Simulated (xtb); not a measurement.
xtb input (GFN1-xTB):

```bash
xtb mol.xyz --gfn 1 --opt tight --chrg 0 --uhf 1
```
mol.xyz:
```
3

V      0.20098375    -0.19904662     0.20724982
O      0.76014808     0.45450438    -1.15355574
O     -1.33797637     0.11775465     0.55771251
```

End of the output:

```
         :::::::::::::::::::::::::::::::::::::::::::::::::::::
         ::                     SUMMARY                     ::
         :::::::::::::::::::::::::::::::::::::::::::::::::::::
         :: total energy             -10.690844379698 Eh    ::
         :: gradient norm              0.000188775580 Eh/a0 ::
         :: HOMO-LUMO gap              1.928933513487 eV    ::
         ::.................................................::
         :: SCC energy               -10.739176666457 Eh    ::
         :: -> electrostatic           0.137533766634 Eh    ::
         :: repulsion energy           0.048804579808 Eh    ::
         :: dispersion energy         -0.000472293050 Eh    ::
         :: halogen bond corr.         0.000000000000 Eh    ::
         :: add. restraining           0.000000000000 Eh    ::
         :: total charge               0.000000000000 e     ::
         :::::::::::::::::::::::::::::::::::::::::::::::::::::

           -------------------------------------------------
          |                Property Printout                |
           -------------------------------------------------

    * Orbital Energies and Occupations

         #    Occupation            Energy/Eh            Energy/eV
      -------------------------------------------------------------
         1        2.0000           -0.8350952             -22.7241
         2        2.0000           -0.7991846             -21.7469
         3        2.0000           -0.6050150             -16.4633
         4        2.0000           -0.5855615             -15.9339
         5        2.0000           -0.5815013             -15.8235
         6        2.0000           -0.5731831             -15.5971
         7        2.0000           -0.5697670             -15.5041
         8        2.0000           -0.5509347             -14.9917
         9        1.0000           -0.5318028             -14.4711 (HOMO)
        10                         -0.4609158             -12.5422 (LUMO)
        11                         -0.4582813             -12.4705
        12                         -0.4031280             -10.9697
        13                         -0.3786578             -10.3038
        14                         -0.2827218              -7.6933
        15                         -0.2189165              -5.9570
        16                          0.0373835               1.0173
        17                          0.2478956               6.7456
      -------------------------------------------------------------
                  HL-Gap            0.0708870 Eh            1.9289 eV
             Fermi-level           -0.5188640 Eh          -14.1190 eV

  Mulliken/CM5 charges         n(s)   n(p)   n(d)
     1V     0.89709  1.47795   1.328  0.988  1.787
     2O    -0.44854 -0.73897   1.650  4.798  0.000
     3O    -0.44854 -0.73897   1.650  4.798  0.000

Wiberg/Mayer (AO) data.
largest (>0.10) Wiberg bond orders for each atom

 ---------------------------------------------------------------------------
     #   Z sym  total        # sym  WBO       # sym  WBO       # sym  WBO
 ---------------------------------------------------------------------------
     1  23 V    4.462 --     2 O    2.231     3 O    2.231
     2   8 O    2.408 --     1 V    2.231     3 O    0.178
     3   8 O    2.408 --     1 V    2.231     2 O    0.178
 ---------------------------------------------------------------------------

Topologies differ in total number of bonds
Writing topology from bond orders to xtbtopo.mol

 dipole moment from electron density (au)
     X       Y       Z
   0.9750  -0.9656   1.0054  total (Debye):    4.324

           -------------------------------------------------
          |                Geometry Summary                 |
           -------------------------------------------------

      molecular mass/u    :       82.9402749
   center of mass at/Å    :       -0.0078335       0.0077580      -0.0080778
Note: The following floating-point exceptions are signalling: IEEE_UNDERFLOW_FLAG IEEE_DENORMAL
normal termination of xtb
  moments of inertia/u·Å² :        0.1052141E+02   0.6072733E+02   0.7124874E+02
rotational constants/cm⁻¹ :        0.1602221E+01   0.2775955E+00   0.2366025E+00

 * 2 selected distances

     #   Z          #   Z                                           value/Å
     1  23 V        2   8 O                                       1.5598542 (min)
     1  23 V        3   8 O                                       1.5598542 (max)

 * 1 distinct bonds (by element types)

   Z      Z             #   av. dist./Å        max./Å        min./Å
   8 O   23 V           2     1.5598542     1.5598542     1.5598542

optimized geometry written to: xtbopt.xyz

           -------------------------------------------------
          | TOTAL ENERGY              -10.690844379698 Eh   |
          | GRADIENT NORM               0.000188775580 Eh/α |
          | HOMO-LUMO GAP               1.928933513487 eV   |
           -------------------------------------------------

------------------------------------------------------------------------
------------------------------------------------------------------------
 total:
 SCF:
 ANC optimizer:
```
